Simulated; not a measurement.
Species: C$_{2}$HF, SMILES `C#CF` (charge 0, multiplicity 1).

Give a relaxed geometry from PBE-D3(BJ)/def2-TZVP.

One answer among several that fit: the end point of this relaxation (other conformers can exist; outside a Z-matrix the atoms follow the SMILES, hydrogens last).
Bonded distances (Å): C1–C2 1.205, C1–H4 1.069, C2–F3 1.283. Angles (°): C2–C1–H4 180.0, C1–C2–F3 180.0.
